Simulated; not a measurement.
Species: sum formula H₂OF, charge -1, multiplicity 1. It need not be the lowest isomer of its formula. 
Coordinates optimised at B3LYP-D3(BJ)/def2-TZVP:
```
O
H 1 0.9617
H 1 1.0827 2 101.89
F 3 1.3470 2 139.33 1 -180.00
```
Charge -1, spin multiplicity 1.

Total electronic energies in hartree. Correlated levels leave the core frozen unless marked. Spin-orbit coupling is left out. Non-relativistic. Basis-set limits of correlation are two-point, X^-3; Hartree-Fock from the larger set.

```tsv
level	program	energy (Eh)
HF/aug-cc-pVDZ	unnamed code	-175.50467
HF/def2-SVP	unnamed code	-175.29736
PBE0-D3(BJ)/def2-TZVPD	unnamed code + dftd3	-176.22292
BHLYP/def2-TZVPD	unnamed code	-176.31770
LC-wPBE-D3(BJ)/def2-TZVPD	unnamed code + dftd3	___
PBE-QIDH/def2-TZVPD	unnamed code	-176.19966
SCS-MP2/def2-QZVPPD	unnamed code	-176.15393
CCSD/def2-SVPD	unnamed code	-175.80404
CCSD(T)/CBS(aug-cc-pVTZ,aug-cc-pVQZ)	unnamed code	-176.2112
```

Q: What belongs in the gaps?

A: 
- LC-wPBE-D3(BJ)/def2-TZVPD, energy (Eh): -176.31276
